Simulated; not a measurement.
## Ligand exchange: GeH(GeH3)Cl2 + C2HF5 → GeH2(GeH3)Cl + C2ClF5

Species: GeH(GeH3)Cl2, singlet; C2HF5 (pentafluoroethane) `FC(F)C(F)(F)F`, singlet; GeH2(GeH3)Cl, singlet; C2ClF5 (chloropentafluoroethane) `FC(F)(F)C(F)(F)Cl`, singlet. The partners trade Cl for H: Ge–Cl and C–H bonds give way to Ge–H and C–Cl.

Shapes, held fixed at every level: PBE0-D4/def2-TZVP. Programs: an electronic-structure code. The zero-point and thermal change to 298 K, harmonic and unscaled (PBE0-D4/def2-TZVP), is -11.3 kJ/mol.

| level | kind | ΔH(298 K) (kJ/mol) | core time (sum over the molecules) |
| --- | --- | --- | --- |
| HF/def2-TZVPP | Hartree–Fock | +155.3 | – |
| SPW92/def2-TZVPP | LDA | +111.1 | 18 s |
| PBE-D4/def2-TZVPP | GGA | +125.6 | 35 s |
| PBE0-D4/def2-TZVPP | global hybrid | +132.3 | 53 s |
| wB97M-V/def2-TZVPP | range-separated hybrid | +130.7 | 2.7 min |
| wB97X-V/def2-TZVPP | range-separated hybrid | +130.8 | 1.8 min |
| B2PLYP/def2-TZVPP | double hybrid | +138.6 | 82 s |
| MP2/def2-TZVPP | perturbation theory | +139.2 | – |

MP2/def2-TZVPP gives ΔH(298 K) = +139.2 kJ/mol; the levels span +111.1 to +155.3. The median of the levels is +131.5. No measured value is set beside it here. Relativity is left out for Ge. Outer-core shells of Ge are correlated, in sets that cover them unevenly. Core time is wall time times threads, on shared x86 and Arm servers, and rough.

Time and hardware: 32 timed runs behind this (inputs of 8 atoms) took 0.95 s to 4.1 min of wall time each (median 6.8 s), on 2 to 4 threads of various AMD EPYC, Arm Neoverse and Intel Xeon processors (where recorded), plus one NVIDIA H100 GPU for one of the runs. Some hosts and some GPUs were shared with other jobs. The program was a development build.
